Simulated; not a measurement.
Harmonic frequencies (cm⁻¹) at PBE0-D4/def2-TZVP from the program: 68, 123, 301, 359, 390, 559, 592, 722, 798, 814, 888, 919, 954, 1217, 1315, 1349, 1376, 1448, 1453, 1467, 1489, 1640, 3032, 3036, 3095, 3100, 3112, 3113, 3614, 3711.

Each molecule was computed in one conformer, which needn't be the lowest.

Task: Which molecule is it?
A. `BN(C)C`
B. `CBNC`
C. `CB(C)N`
D. `CBCN`

Result: C.

Wall-clock times of runs on species here: PBE0-D4/def2-TZVP vibrational analysis (4 runs), 3.1 to 5 min each. They ran on 2 threads of Arm Neoverse V1 (where recorded). Some shared hosts; development build.
